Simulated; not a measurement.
A structure relaxed at PBE-D4/def2-SVP, charge 0, singlet:

```xyz
26

C    -0.5608    1.2470    1.6970
C    -0.7809    1.5078   -1.3660
C     1.9558    0.9597   -0.0590
C     0.7810   -1.5077    1.3661
C     0.5608   -1.2473   -1.6967
C    -1.9557   -0.9595    0.0587
Si    0.3128    1.8918    0.1386
Si   -0.8839   -0.6216    1.5899
Si   -1.1081   -0.3559   -1.5301
Si    1.6796   -0.9142   -0.1985
H    -1.5242    1.7853    1.8348
H     0.0607    1.4681    2.5923
H    -1.7475    2.0499   -1.2733
H    -0.2901    1.8838   -2.2904
H     2.6152    1.1766    0.8099
H     2.4873    1.3273   -0.9641
H     1.4226   -1.3278    2.2565
H     0.6149   -2.6058    1.3075
H     1.0718   -0.9133   -2.6264
H     0.3909   -2.3415   -1.8000
H    -2.9396   -0.4537    0.1726
H    -2.1629   -2.0493   -0.0192
H     0.5587    3.3798    0.2476
H    -1.5792   -1.1105    2.8405
H    -1.9795   -0.6359   -2.7337
H     3.0006   -1.6332   -0.3547
```

Problem. Give its formula and point group.

Solution. C6H16Si4, a cluster cut from zinc blende SiC (hydrogen-capped). Point group Td (tolerance 0.1 Å).

Problem. Summarise the bond lengths by kind (pairs closer than 1.2 times the sum of covalent radii, bridged metal pairs left out).

Solution. 12 × C–Si 1.90 Å; 12 × C–H 1.11 Å; 4 × H–Si 1.51 Å.

Run time: the PBE-D4/def2-SVP relaxation behind this (26 atoms in its input) needed 20 s of wall time on one NVIDIA H100 GPU, with 2 threads of AMD EPYC 7R13. Launch command: `dft run in.yaml --threads 2 --pin off --events-out ev --progress --plain --max-ram 32768MiB --backend cuda --devices 0, --max-vram 18GiB`. The host and GPU were shared with other jobs. The program was a development build.
